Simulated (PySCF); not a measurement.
B(Me)(OMe)(NH2) (C2H8BNO), SMILES COB(C)N. Atoms are numbered in the order given.

```xyz
13

B      0.0472     0.4799     0.0000
C     -0.6853     1.8814     0.0000
H     -1.3418     1.9677    -0.8826
H     -1.3418     1.9677     0.8826
H      0.0004     2.7436     0.0000
O     -0.7545    -0.6393     0.0000
C     -0.2261    -1.9392     0.0000
H      0.3943    -2.1359    -0.8955
H     -1.0583    -2.6598     0.0000
H      0.3943    -2.1359     0.8955
N      1.4569     0.3744     0.0000
H      1.9698    -0.4979     0.0000
H      2.0532     1.1911     0.0000
```

The structure is a stationary point at B3LYP-D3(BJ)/def2-SVP. This is a generated structure with no PubChem entry under its InChIKey; it may be hypothetical. One conformer was computed; it need not be the lowest.

Calculation: PBE/def2-TZVP (PySCF).

ESP charges are fitted to the potential on shells at 1.4 to 2.0 van der Waals radii. Atomic charges (e):

```tsv
atom	Löwdin	meta-Löwdin	Mulliken	ESP fit	IAO
B1	-0.90	0.28	0.26	0.88	0.37
C2	-0.27	-0.48	-0.45	…	-0.59
H3	0.15	0.13	0.13	0.21	0.16
H4	0.15	0.13	0.13	0.21	0.16
H5	0.14	0.11	0.10	0.22	0.14
O6	0.34	-0.36	-0.25	-0.37	-0.38
C7	-0.34	-0.14	-0.24	…	-0.22
H8	0.11	0.10	0.11	…	0.12
H9	0.11	0.13	0.13	…	0.16
H10	0.11	0.10	0.11	…	0.12
N11	0.05	-0.48	-0.48	-1.08	-0.59
H12	0.17	0.23	0.22	…	0.26
H13	0.18	0.24	0.22	…	0.28
```

**Question.** Some entries are withheld; supply them. (An estimate is asked for; the answer gives what the named calculation found.)

**Answer.** 
- C2, ESP fit: -0.96
- C7, ESP fit: -0.23
- H8, ESP fit: 0.09
- H9, ESP fit: 0.13
- H10, ESP fit: 0.09
- H12, ESP fit: 0.39
- H13, ESP fit: 0.40

**Question.** Give the Mayer and Wiberg (Löwdin basis) orders of the bonds. (The exact figures need the calculation; the answer reports its results.)

**Answer.** 
```csv
bond,Mayer,Wiberg
B1–C2,1.04,1.29
C2–H3,0.95,0.86
C2–H4,0.95,0.86
C2–H5,0.95,0.87
B1–O6,1.28,1.78
O6–C7,0.98,1.46
C7–H8,0.96,0.93
C7–H9,0.97,0.93
C7–H10,0.96,0.93
B1–N11,1.30,1.79
N11–H12,0.91,0.90
N11–H13,0.92,0.90
```
